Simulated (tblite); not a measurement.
Computed values, GFN2-xTB/tblite, gas phase, harmonic and unscaled. This tight-binding method is rough: wavenumbers can miss measured ones by several per cent, in bad cases by 10 to 20. Modes of hydrogen on phosphorus can be 10 to 20 % off. One conformer each. Open shells enter through the occupations alone, without spin polarisation, and single modes of such species can be off by tens of per cent. Thermal functions are those of the rigid rotor and harmonic oscillator, without mixing of conformers.

Question: Order these by their ideal-gas entropy at 500 K and 1 bar, highest first (cal/(mol K)).
A. `CC(=[O+])NC1CC1` [radical]
B. `[CH2+][CH]/C=C\C=C(F)F` [radical]
C. `[CH2][CH+]C` [radical]
D. `C#CC#CO`
E. `CCCCPC`
F. `C=NC(=[N])CC#N` [radical]

Answer: E (115.2), B (113.4), A (110.2), F (104.0), D (85.1), C (76.4).

| SMILES | atoms | mass (u) | symmetry number | modes under 300 cm⁻¹ | ZPE (kcal/mol) | S translation (cal/(mol K)) | S rotation | S vibration | S spin | S | Cp |
| --- | --- | --- | --- | --- | --- | --- | --- | --- | --- | --- | --- |
| CCCCPC | 19 | 104.08 | 1 | 7 | 104.7 | 42.4 | 29.6 | 43.2 | 0.0 | 115.2 | 51.3 |
| [CH2+][CH]/C=C\C=C(F)F | 14 | 116.04 | 1 | 6 | 62.0 | 42.8 | 30.4 | 38.9 | 1.4 | 113.4 | 45.4 |
| CC(=[O+])NC1CC1 | 16 | 99.07 | 1 | 4 | 81.4 | 42.3 | 29.1 | 37.4 | 1.4 | 110.2 | 47.2 |
| C=NC(=[N])CC#N | 11 | 94.04 | 1 | 4 | 45.8 | 42.1 | 28.9 | 31.6 | 1.4 | 104.0 | 36.3 |
| C#CC#CO | 7 | 66.01 | 1 | 4 | 25.0 | 41.1 | 23.7 | 20.3 | 0.0 | 85.1 | 25.5 |
| [CH2][CH+]C | 9 | 42.05 | 1 | 1 | 45.8 | 39.7 | 23.5 | 11.7 | 1.4 | 76.4 | 24.7 |

Entropies and Cp are for 500 K and 1 bar.

Run times: 5 of the runs behind this (GFN2-xTB harmonic vibrations; inputs of 7 to 16 atoms) took 0.07 to 0.43 s of wall time each (median 0.17 s), on one thread of Arm Neoverse V1 or Arm Neoverse V2. The hosts were shared with other jobs.
